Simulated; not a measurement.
Cost and result for the atomization energy of C2H6FGeN (`C=C[NH][GeH2][F]`) (11 atoms, 10 bonds).

| atom | x (Å) | y (Å) | z (Å) |
| --- | --- | --- | --- |
| C1 | 0.544 | -0.075 | 2.124 |
| C2 | 0.258 | 0.335 | 0.890 |
| N3 | -0.364 | -0.406 | -0.098 |
| Ge4 | -0.493 | 0.087 | -1.838 |
| F5 | 0.971 | -0.333 | -2.690 |
| H6 | 1.015 | 0.600 | 2.824 |
| H7 | 0.317 | -1.080 | 2.463 |
| H8 | 0.506 | 1.351 | 0.589 |
| H9 | -0.569 | -1.361 | 0.153 |
| H10 | -0.586 | 1.611 | -1.911 |
| H11 | -1.600 | -0.730 | -2.505 |

The species carries charge 0 and has multiplicity 1. Correlated methods include outer-core shells of Ge, which these sets cover unevenly. Scalar relativity is left out up to krypton. All single points use the PBE0-D4/def2-TZVP geometry. It is one conformer, not always the lowest. Program: an electronic-structure code. All runs use 4 threads of an Arm Neoverse V1 on a shared host. Times are those of one run each, without the atoms' runs, and a repeat can differ threefold. Electronic energies, without spin–orbit coupling; frozen cores. CCSD(T)/CBS adds CCSD(T) − MP2 in def2-TZVPP to the MP2 limit, and its time is that of the two runs behind it. T1 = 0.012. With those shells the extrapolation isn't a true limit. B3LYP takes the VWN-RPA correlation (the form of Gaussian; ORCA's B3LYP/G).

CCSD(T)/CBS is a level of theory with its own doubt, some kJ/mol a heavy atom from the limit and from the frozen cores, so smaller differences don't rank the functionals.

| level | functions | wall time |
| --- | --- | --- |
| PBE-D4/def2-TZVPP (with forces) | 256 | 2.8 s |
| PBE0-D4/def2-TZVPP | 256 | 3.7 s |
| B3LYP-D4/def2-TZVPP (with forces) | 256 | 5.5 s |
| r2SCAN-D4/def2-TZVPP (with forces) | 256 | 6 s |
| B2PLYP/def2-TZVPP | 256 | 7 s |
| ωB97X-V/def2-TZVPP | 256 | 9 s |
| ωB97M-V/def2-TZVPP (with forces) | 256 | 13 s |
| MP2/def2-QZVPP | 497 | 30 s |
| CCSD(T)/def2-TZVPP | 256 | 5.2 min |
| CCSD(T)/CBS(def2) | – | 5.7 min |

(1) What atomization energy does each give, and how far from CCSD(T)/CBS? (Estimate.)

## Answers

(1) Computed: 
```
                             level  atomization (kJ/mol)  difference from CCSD(T)/CBS  per bond
   PBE-D4/def2-TZVPP (with forces)                4127.7                         83.8       8.4
                PBE0-D4/def2-TZVPP                4038.8                         -5.1      -0.5
 B3LYP-D4/def2-TZVPP (with forces)                4040.1                         -3.8      -0.4
r2SCAN-D4/def2-TZVPP (with forces)                4042.1                         -1.8      -0.2
                 B2PLYP/def2-TZVPP                4003.1                        -40.8      -4.1
                ωB97X-V/def2-TZVPP                4055.1                         11.2       1.1
  ωB97M-V/def2-TZVPP (with forces)                4039.1                         -4.8      -0.5
                    MP2/def2-QZVPP                4067.5                         23.6       2.4
                CCSD(T)/def2-TZVPP                3942.8                       -101.1     -10.1
                 CCSD(T)/CBS(def2)                4043.9                          0.0       0.0
```

The D4 term adds +32.7 kJ/mol with B3LYP and +17.2 kJ/mol with PBE0; it sums over pairs of atoms, weighted by their polarisabilities, and B3LYP, whose exchange is more repulsive, gets the larger term. In def2-TZVPP, CCSD(T) changes the Hartree–Fock value by +1073.4 kJ/mol (the triples alone add +65.8 kJ/mol) and MP2 changes it by +1137.8 kJ/mol; breaking electron pairs costs correlation energy, which Hartree–Fock lacks. From PBE to PBE0 (25 % exact exchange), in def2-TZVPP and without D4, the atomization energy moves by −85.7 kJ/mol: exact exchange takes away binding that semilocal exchange gives to molecules.

For some Ge, Se and Sn compounds the MP2-based and the directly extrapolated limit differ by 10 to 25 kJ/mol.
